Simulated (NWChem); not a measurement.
```csv
,SMILES,formula,geometry optimised at
A,FC1=C(F)CC1,C4H4F2,PBE0/def2-SVP
B,C=C1O[SiH](F)O1,C2H3FO2Si,PBE-D3(BJ)/def2-SVP
C,[I][Pb][Cl],"PbICl, singlet",PBE-D3(BJ)/def2-SVP
D,[OH][Ti]([OH])([F])[F],TiH2O2F2,PBE-D3(BJ)/def2-SVP
```

Task: Rank by dipole moment, lowest first, as NWChem gives it at KT2/def2-SVP; def2 core potentials past Kr. Flexible species stand in one conformer each, which need not be the lowest.

Result: B (1.56 D), A (1.83 D), D (3.22 D), C (3.80 D)
